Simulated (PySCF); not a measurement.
# At (astatine, neutral): UHF calculation

Configuration: [Xe] 4f14 5d10 6s1 6p5 6d1, one real determinant (an excited configuration). All numbers are calculated (PySCF 2.14, scalar relativity through the core potential, in aug-cc-pVQZ-PP with ECP60MDF).

- Total energy: -260.566304 hartree
- One-electron energy: -449.6027 hartree
- Hartree (Coulomb) energy: 207.1642 hartree
- Exchange energy: -18.1278 hartree
- ⟨S²⟩: 3.7660
- ⟨L²⟩: 7.915
- Sum of ⟨r⟩: 37.83 bohr
- Sum of ⟨r²⟩: 88.14 bohr²
- Traceless quadrupole moment −½Σ⟨3z² − r²⟩ along its main axis: -0.595 e·bohr²

| shell | electrons | mean orbital energy (hartree) | spread (hartree) | rms radius, mean of both spins (bohr) |
| --- | --- | --- | --- | --- |
| 5s α | 1 | -8.01702 | 0 | 0.852 |
| 5s β | 1 | -7.98481 | 0 | 0.852 |
| 5p α | 3 | -5.30462 | 0.01960 | 0.959 |
| 5p β | 3 | -5.28422 | 0.00187 | 0.959 |
| 5d α | 5 | -2.02351 | 0.02671 | 1.19 |
| 5d β | 5 | -1.99572 | 0.00774 | 1.19 |
| 6s α | 1 | -1.16381 | 0 | 2.09 |
| 6p α | 3 | -0.54538 | 0.05558 | 2.68 |
| 6p β | 2 | -0.40123 | 0 | 2.68 |
| 6d α | 1 | -0.06302 | 0 | 5.16 |

⟨L²⟩ = 7.92 against 12 for a pure F term, so this real determinant mixes terms. Energies and moments cover only the electrons outside the core potential. Spin-orbit coupling, absent here, splits the open shell strongly. The outer electron is Rydberg-like, and this basis confines it to a smaller radius and binds it less than a complete one would.
